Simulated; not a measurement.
`C[O][In]([CH3])[NH2]` and `C[O][Ga]([CH3])[NH2]` differ in one element.

PBE0-D4/def2-TZVP geometries, multiplicity 1. Each molecule was computed in one conformer, which needn't be the lowest.

Elements past krypton have def2 core potentials. Scalar relativity is left out up to krypton.

```csv
property,`C[O][In]([CH3])[NH2]`
HOMO energy (PBE/def2-TZVPP) / eV,-5.43
LUMO energy (ωB97M-V/def2-TZVPP) / eV,0.81
LUMO energy (PBE0/def2-TZVPP) / eV,-0.64
size of the dipole moment (PBE/def2-TZVPP) / D,2.18
HOMO–LUMO gap (PBE/def2-TZVPP) / eV,3.97
HOMO energy (ωB97M-V/def2-TZVPP) / eV,-9.27
```

**Question.** What does the change do to each property? (Estimate.)

**Answer.** The program gave:
```tsv
property	`C[O][Ga]([CH3])[NH2]`	shift
HOMO energy (PBE/def2-TZVPP) / eV	-5.66	-0.23
LUMO energy (ωB97M-V/def2-TZVPP) / eV	1.73	0.92
LUMO energy (PBE0/def2-TZVPP) / eV	0.21	0.85
size of the dipole moment (PBE/def2-TZVPP) / D	1.76	-0.42
HOMO–LUMO gap (PBE/def2-TZVPP) / eV	5.02	1.05
HOMO energy (ωB97M-V/def2-TZVPP) / eV	-9.53	-0.26
```

With PBE0 the HOMO falls by 0.24 eV and the LUMO rises by 0.85 eV, so the gap widens by about 1.09 eV. PBE moves the HOMO by -0.23 eV and ωB97M-V by -0.26 eV. Dipoles are sizes alone; their direction can turn.

Positive LUMOs are unbound, so they and the gaps depend on the basis.

Wall times of runs on species here (13 atoms): PBE0-D4/def2-TZVPP single point (2 runs), 3.2 to 7 s each; B97M-V/def2-TZVPP single point (2 runs), 4 to 12 s each; PBE0-D4/def2-TZVP relaxation (2 runs), 48 to 78 s each; PBE0-D4/def2-TZVP vibrational analysis (2 runs), 2.6 to 3.2 min each. They ran on one NVIDIA H100 GPU, with 2 threads of AMD EPYC 7R13. The hosts and some GPUs were shared with other jobs. The program was a development build.
